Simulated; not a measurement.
Values are calculated unless marked as measured or tabulated.
The darmstadtium ion Ds+, configuration [Rn] 5f14 6d(3/2: 4, 5/2: 4) 7s1 (not the ground configuration). Code: a radial shooting solver on a logarithmic mesh with Libxc functionals. Model: Dirac Kohn-Sham, BLYP, spin-unpolarised, spherical densities, finite nucleus; Fermi nuclear charge, rms radius 6.05 fm (estimated from 0.836 A^(1/3) + 0.57 fm).

Normalised radial functions P(r) = r R(r) (large component), r in bohr:

| r | 7s1/2 |
|---|---|
| 0.001858 | 0.0616 |
| 0.002518 | 0.0657 |
| 0.00344 | 0.0664 |
| 0.0047 | 0.0611 |
| 0.00642 | 0.0469 |
| 0.008771 | 0.0214 |
| 0.01189 | -0.0144 |
| 0.01624 | -0.0565 |
| 0.02219 | -0.0892 |
| 0.03031 | -0.0882 |
| 0.04141 | -0.0329 |
| 0.05612 | 0.0619 |
| 0.07667 | 0.1302 |
| 0.1047 | 0.0724 |
| 0.1431 | -0.0990 |
| 0.1939 | -0.1742 |
| 0.2649 | 0.0152 |
| 0.3619 | 0.2400 |
| 0.4945 | 0.0878 |
| 0.6755 | -0.2915 |
| 0.9155 | -0.3153 |
| 1.251 | 0.1377 |
| 1.709 | 0.6166 |
| 2.334 | 0.7321 |
| 3.189 | 0.5157 |
| 4.322 | 0.2363 |
| 5.905 | 0.0623 |
| 8.067 | 0.0083 |

7s1/2: eigenvalue -16.209 eV, 6 radial nodes at r = 0.0106, 0.0464, 0.121, 0.261, 0.531, 1.16 bohr, <r> = 2.51 bohr, 90 % of the charge inside 3.64 bohr.

Cost: the run behind this needed 0.49 s on one thread (processor not recorded).
